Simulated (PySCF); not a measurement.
A ladder of Hamiltonians for Fl(112+) (flerovium, charge +112)

Occupied: 1s1/2. Hartree-Fock calculated with PySCF 2.14 in an uncontracted even-tempered set (17 s from 47 bohr⁻², ratio 2.3; 16 p from 56 bohr⁻², ratio 2.3), Gaussian nucleus throughout. NR is non-relativistic, sf-X2C the spin-free one-electron X2C Hamiltonian, X2C adds the bare one-electron spin-orbit term, X2C-SNSO screens it by Boettger's factors, DC is four-component Dirac-Coulomb, and the Gaunt and Breit terms are added at first order (total energies over the DC spinors, levels after relaxing the spinors in that mean field). QED terms are absent. Levels marked empty are virtual spinors of this ion.

```tsv
Hamiltonian	E (hartree)
NR	-12921.9473
sf-X2C	-16435.0394
X2C	-16435.0394
X2C-SNSO	-16435.0394
DC	-16452.5585
DC+Gaunt	-16426.2785
DC+Breit	-16426.2785
```

```csv
level (eV),NR,sf-X2C,X2C,X2C-SNSO,DC,DC+Gaunt,DC+Breit
1s1/2,-174845.9,-221953.5,-221953.5,-221953.5,-222427.0,-221715.8,-221715.8
2s1/2 (empty),-42972.4,-57940.3,-57940.3,-57940.3,-58017.9,-57925.6,-57937.6
2p1/2 (empty),-42761.1,-47449.4,-57905.0,-57752.3,-57773.1,-57585.2,-57603.6
2p3/2 (empty),-42761.1,-47449.4,-44640.5,-44661.8,-44686.3,-44621.1,-44640.0
3s1/2 (empty),-19044.2,-24079.1,-24079.1,-24079.1,-24100.8,-24076.4,-24079.8
```

Problem. How large are the two-electron picture-change error of X2C and the Breit correction in the total energy?

Solution. X2C-1e lies 17.5191 hartree above Dirac-Coulomb; Gaunt adds 26.2800 and the full Breit term 26.2800 hartree.

```
interval (eV)    X2C  X2C-SNSO     DC  DC+Gaunt  DC+Breit
2p3/2 − 2p1/2  13260     13090  13090     12960     12960
```

Weight of the small component: 1s1/2 0.217, 2s1/2 0.0564, 2p1/2 0.0569, 2p3/2 0.0439, 3s1/2 0.0235.

The whole ladder took 66 s of wall time on 1 thread of Neoverse-V2 (shared host), launched as `OMP_NUM_THREADS=1 python relrun3.py TASK.json OUT` (a driver that calls PySCF for each Hamiltonian).

Dirac-Coulomb iterations, started from the X2C spinors:

```
with_ssss True, with_gaunt False, with_breit False
light speed = 137.03599967994
init E= -15936.0514745741
cycle= 1 E= -16452.5582260257  delta_E= -517  |g|=  9.8  |ddm|= 0.106
cycle= 2 E= -16452.5585208327  delta_E= -0.000295  |g|= 0.0131  |ddm|= 0.000246
cycle= 3 E= -16452.5585208396  delta_E= -6.93e-09  |g|= 3.39e-05  |ddm|= 1.13e-06
```
